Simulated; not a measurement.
Results of a calculation; reference values are marked as such.
Er+, 67 electrons, occupied as [Xe] 4f12 6s1. Code: a radial shooting solver on a logarithmic mesh with Libxc functionals. Model: Dirac Kohn-Sham, revPBE, spin-unpolarised, spherical densities, finite nucleus; open shells fill j = l - 1/2 first; Fermi nuclear charge, rms radius 5.2516 fm.

X-ray form factor f0, the Fourier transform of the density (f0(0) = 67):

| sin(theta)/lambda (1/angstrom) | f0 (electrons) |
|---|---|
| 0.05 | 66.072 |
| 0.1 | 63.698 |
| 0.15 | 60.581 |
| 0.2 | 57.155 |
| 0.25 | 53.644 |
| 0.3 | 50.207 |
| 0.4 | 43.965 |
| 0.5 | 38.743 |
| 0.6 | 34.387 |
| 0.8 | 27.527 |
| 1 | 22.606 |
| 1.25 | 18.610 |
| 1.5 | 16.112 |
| 2 | 12.615 |

The run behind this took 0.23 s of wall time on one thread (processor not recorded).
